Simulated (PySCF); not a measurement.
An unknown gives this computed stick spectrum. The calculation used TDDFT wB97X-D/def2-SVPD, vertical, gas phase, core orbitals frozen in the response in PySCF 2.14.0, density-fitted response routines. Geometries: GFN2-xTB, one conformer each.

```json
{"state": "S1", "ν̃ (cm⁻¹)": "57140", "f": "0.031", "main configurations (H = HOMO, L = LUMO)": "H→L (97%)"}
{"state": "S2", "ν̃ (cm⁻¹)": "60720", "f": "0.0037", "main configurations (H = HOMO, L = LUMO)": "H-1→L (97%)"}
{"state": "S3", "ν̃ (cm⁻¹)": "65580", "f": "0.088", "main configurations (H = HOMO, L = LUMO)": "H→L+1 (92%)"}
{"state": "S4", "ν̃ (cm⁻¹)": "71780", "f": "0.068", "main configurations (H = HOMO, L = LUMO)": "H-1→L+1 (93%)"}
{"state": "S5", "ν̃ (cm⁻¹)": "76930", "f": "0.304", "main configurations (H = HOMO, L = LUMO)": "H→L+2 (92%)"}
{"state": "S6", "ν̃ (cm⁻¹)": "77730", "f": "0.0073", "main configurations (H = HOMO, L = LUMO)": "H-2→L (93%)"}
{"state": "S7", "ν̃ (cm⁻¹)": "79220", "f": "0.122", "main configurations (H = HOMO, L = LUMO)": "H→L+3 (83%)"}
{"state": "S8", "ν̃ (cm⁻¹)": "79960", "f": "0.016", "main configurations (H = HOMO, L = LUMO)": "H-1→L+2 (47%), H-1→L+3 (23%), H-4→L (22%)"}
```

Triplets computed (Tamm–Dancoff): 6.18, 6.86, 7.13 eV.

Orbital energies (eV): HOMO-3 -14.55, HOMO-2 -14.15, HOMO-1 -12.61, HOMO -11.98, LUMO 0.00, LUMO+1 0.78, LUMO+2 1.79.

Question: Which structure fits?
A. `C[C@H](F)[SiH2]S[SiH3]`
B. `F[SiH2][Si](F)(F)F`
C. `C[SiH2][C@H](F)[SiH2]S`
D. `CSC(F)([SiH3])[SiH3]`
E. `[SiH3][C@H]([SiH2]SC)F`

Answer: B. Its S1, at 7.08 eV, is the highest among the candidates; the nearest of the others has S1 at 6.15 eV. S1 is HOMO→LUMO (97%). Löwdin shares by element: HOMO silicon 50%, fluorine 22% or more (atoms not listed hold the other 28%); LUMO silicon 63%, hydrogen 16% (atoms not listed hold the other 21%). At the same level the other candidates give, for their lowest levels:
- `CS[SiH2][C@H](F)[SiH3]`: 5.68 eV (f 0.018); 6.13 eV (f 0.014); 6.79 eV (f 0.036); 6.88 eV (f 0.019); 7.10 eV (f 0.012); T1 5.37 eV; HOMO -8.66, LUMO 1.50 eV
- `C[SiH2][C@H](F)[SiH2]S`: 6.15 eV (f 0.016); 6.40 eV (f 0.001); 6.94 eV (f 0.058); 7.15 eV (f 0.008); 7.61 eV (f 0.011); T1 5.82 eV; HOMO -9.31, LUMO 1.31 eV
- `C[C@H](F)[SiH2]S[SiH3]`: 6.08 eV (f 0.018); 6.53 eV (f 0.001); 6.78 eV (f 0.014); 7.19 eV (f 0.021); 7.28 eV (f 0.045); T1 5.72 eV; HOMO -9.09, LUMO 1.42 eV
- `CSC(F)([SiH3])[SiH3]`: 5.58 eV (f 0.003); 6.24 eV (f 0.015); 6.37 eV (f 0.014); 6.66 eV (f 0.014); 7.24 eV (f 0.030); T1 5.19 eV; HOMO -8.58, LUMO 1.70 eV

Shape of the structure used: `[F:1][SiH2:2][Si:3]([F:4])([F:5])[F:6]`: F1–Si2–Si3–F4 -62°.

Without π bonds the low states are Rydberg-like; a valence basis with one diffuse set may place them up to an eV too high.

Cost: 5 timed runs behind this (TDDFT wB97X-D/def2-SVPD; inputs of 8 to 15 atoms) took 38 to 85 s of wall time each (median 66 s), on one thread of Arm Neoverse N1 or Arm Neoverse V1. The hosts were shared, so the times are rough.
